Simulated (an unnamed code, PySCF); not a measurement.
CH₄F₂Ge (SMILES [CH3][GeH]([F])[F]), singlet, geometry from GFN2-xTB. Base run: CASSCF(4,4)/STO-3G (PySCF).

PySCF was given this input:
```python
from pyscf import gto, scf, mcscf
import numpy

mol = gto.M(
    atom='''
Ge    0.12002228   -0.04897368    0.27390762
C    -1.83877843   -0.17319069    0.13228509
F     0.81495041   -1.12060252   -0.90789527
F     0.60767291    1.50089768   -0.34901879
H     0.99135090   -0.23763437    1.48193320
H    -2.18548960   -1.15548398    0.43736749
H    -2.31568634    0.58512089    0.74530998
H    -2.10182732   -0.00835709   -0.91113870
''',
    basis='sto-3g',
    verbose=3,
)

mf = scf.RHF(mol)
mf.kernel()
mc = mcscf.CASSCF(mf, 4, 4)
mc.fix_spin_(ss=0.0)
mc.kernel()
occ = numpy.linalg.eigvalsh(mc.fcisolver.make_rdm1(mc.ci, mc.ncas, mc.nelecas))[::-1]
ss = mc.fcisolver.spin_square(mc.ci, mc.ncas, mc.nelecas)[0]
print('natural occupations', occ.round(4), ' <S^2>', round(ss, 4))
```

Programs used: unnamed code, PySCF; a row that names a program was run with it.

The base run was repeated with changes; each row names its change, and settings that it needs were set with it.

```
change                                                ΔE vs base (mEh)  natural occupations  <S^2> of the state
----------------------------------------------------  ----------------  -------------------  ------------------
base                                                             0.000  1.98 1.97 0.03 0.02                0.00
state_average = 2 states                                             ?                    -                   -
fix_spin_ = off                                                  0.000  1.98 1.97 0.03 0.02                0.00
orbitals = fixed (CASCI)                                             ?  2.00 1.99 0.00 0.00                0.00
orbitals = fixed (CASCI); correction = SC-NEVPT2               -91.277  2.00 1.99 0.00 0.00                0.00
active space = 6 electrons, 7 orbitals                               ?                    ?                0.00
start = MP2 natural orbitals                                    -6.013  1.97 1.97 0.03 0.03                0.00
active space = 4 electrons, 3 orbitals                          18.599       2.00 1.98 0.02                0.00
code = unnamed                                                   -6.003                    -                   -
conv_tol = 1e-5                                                  0.296  1.98 1.97 0.03 0.02                0.00
code = unnamed; correction = SC-NEVPT2, all electrons           -97.414                    -                   -
```

### Question
What belongs in the gaps?

### Answer

- state_average = 2 states, ΔE vs base (mEh): 29.957
- orbitals = fixed (CASCI), ΔE vs base (mEh): 26.745
- active space = 6 electrons, 7 orbitals, ΔE vs base (mEh): -22.107
- active space = 6 electrons, 7 orbitals, natural occupations: 1.98 1.97 1.96 0.04 0.03 0.02 0.00

Active orbitals are taken around the Fermi level unless the row says otherwise; CASSCF can end in different local minima, and two programs can end on different orbitals. State-averaged rows give the lowest state.
